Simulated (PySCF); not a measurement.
C₄H₇Cl, SMILES C(Cl)CC=C. Atoms are numbered in the order given.

```xyz
12

C     -2.9193     0.2457    -0.1162
C     -1.8141    -0.3861    -0.5131
C     -0.4451     0.2191    -0.5498
C      0.4958    -0.4790     0.4177
Cl     2.1501     0.1933     0.3243
H     -3.8918    -0.2534    -0.1088
H     -2.8929     1.2910     0.2089
H     -1.8878    -1.4347    -0.8305
H     -0.0210     0.1376    -1.5654
H     -0.4896     1.2917    -0.3046
H      0.5733    -1.5540     0.1996
H      0.1548    -0.3625     1.4557
```
Charge 0, spin multiplicity 1.

Coordinates come from a PBE0-D3(BJ)/def2-SVP optimisation. Other conformers were not sampled.

Computed with PySCF with PBE/def2-TZVP.

ESP charges are fitted to the potential on shells at 1.4 to 2.0 van der Waals radii. Atomic charges (e):

```
atom  Löwdin  Mulliken    IAO  ESP fit  meta-Löwdin
----  ------  --------  -----  -------  -----------
C1     -0.21     -0.26  -0.32    -0.53        -0.27
C2     -0.21     -0.12  -0.13    -0.12        -0.10
C3     -0.29       ___  -0.27     0.12        -0.21
C4     -0.50     -0.15  -0.24    -0.24        -0.16
Cl5     0.27       ___  -0.11    -0.17        -0.13
H6      0.13       ___   0.16     0.21         0.13
H7      0.12       ___   0.15     0.21         0.12
H8      0.14      0.10   0.14     0.13         0.11
H9      0.15      0.11   0.16     0.04         0.13
H10     0.15      0.11   0.15     0.05         0.12
H11     0.13       ___   0.16     0.14         0.13
H12     0.13       ___   0.16     0.15         0.13
```

Task: What belongs in the gaps? (An estimate is asked for; the answer gives what the named calculation found.)

Result: 
- C3, Mulliken: -0.13
- Cl5, Mulliken: -0.15
- H6, Mulliken: 0.12
- H7, Mulliken: 0.11
- H11, Mulliken: 0.13
- H12, Mulliken: 0.14

Task: Give the Mayer and Wiberg (Löwdin basis) orders of the bonds. (The exact figures need the calculation; the answer reports its results.)

Result: 
```tsv
bond	Mayer	Wiberg
C1–C2	1.97	2.18
C2–C3	0.98	1.24
C3–C4	0.99	1.27
C4–Cl5	1.08	1.62
C1–H6	0.95	0.89
C1–H7	0.95	0.89
C2–H8	0.94	0.82
C3–H9	0.94	0.82
C3–H10	0.94	0.83
C4–H11	0.96	0.88
C4–H12	0.95	0.88
```
